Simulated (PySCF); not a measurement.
Intended: C$_{4}$H$_{16}$In$_{2}$N$_{2}$, singlet, geometry from GFN2-xTB (such geometries of metal compounds can be far from the true shape) (all electrons, no relativity), PySCF with HF/3-21G.

Input for PySCF:
```python
from pyscf import gto, scf

mol = gto.Mole()
mol.atom = '''
    In    1.669625    0.014061   -0.041469
    In   -1.669625   -0.014061    0.041469
    N    -0.012786    1.513279   -0.001651
    H    -0.035790    2.125453   -0.814481
    H    -0.000143    2.127526    0.809840
    C     2.430505   -0.002073    2.037823
    H     3.034121   -0.889919    2.217143
    H     1.574424   -0.007726    2.711384
    H     3.037554    0.879344    2.235290
    C     2.325971    0.042131   -2.155960
    H     2.937219   -0.829025   -2.383686
    H     2.904912    0.939937   -2.364651
    H     1.437536    0.033092   -2.786192
    N     0.012786   -1.513279    0.001651
    H    -0.004533   -2.127565   -0.809724
    H     0.040466   -2.125413    0.814364
    C    -2.326391    0.007528    2.155906
    H    -2.922836   -0.873333    2.385543
    H    -2.920423    0.895877    2.362648
    H    -1.437941    0.014878    2.786140
    C    -2.430085   -0.047587   -2.037769
    H    -3.018610   -0.945895   -2.215140
    H    -1.574018   -0.040244   -2.711332
    H    -3.051937    0.823014   -2.237147
'''
mol.basis = '6-311g**'
mol.charge = 0
mol.spin = 0
mol.verbose = 4
mol.build()

mf = scf.RHF(mol)
mf.kernel()
```

The log (banner, timings and long lists left out):

```
Traceback (most recent call last):
  File "site-packages/pyscf/gto/basis/__init__.py", line 718, in load
  File "site-packages/pyscf/gto/basis/parse_nwchem.py", line 102, in load
pyscf.lib.exceptions.BasisNotFoundError: Basis set not found for In

During handling of the above exception, another exception occurred:

Traceback (most recent call last):
  File "site-packages/pyscf/gto/basis/__init__.py", line 737, in load
  File "site-packages/basis_set_exchange/api.py", line 246, in get_basis
KeyError: 'Element in (Z=49) not found in basis 6-311g** version 0'

During handling of the above exception, another exception occurred:

Traceback (most recent call last):
  File "input.py", line 34, in <module>
  File "site-packages/pyscf/gto/mole.py", line 2563, in build
  File "site-packages/pyscf/gto/mole.py", line 458, in format_basis
  File "site-packages/pyscf/gto/mole.py", line 493, in converter
  File "site-packages/pyscf/gto/mole.py", line 486, in load
  File "site-packages/pyscf/gto/basis/__init__.py", line 740, in load
pyscf.lib.exceptions.BasisNotFoundError: Basis set not found for In in 6-311g**
```

Question: Find the mistake and give the fix.

Answer: 6-311G** has no functions for one of the elements. The program stops before any SCF cycle: `pyscf.lib.exceptions.BasisNotFoundError: Basis set not found for In in 6-311g**`. Mend: use a set that covers all elements, such as 3-21G.
```diff
 '''
-mol.basis = '6-311g**'
+mol.basis = '3-21g'
 mol.charge = 0
```
The mended run converges to -11697.81240 Eh.
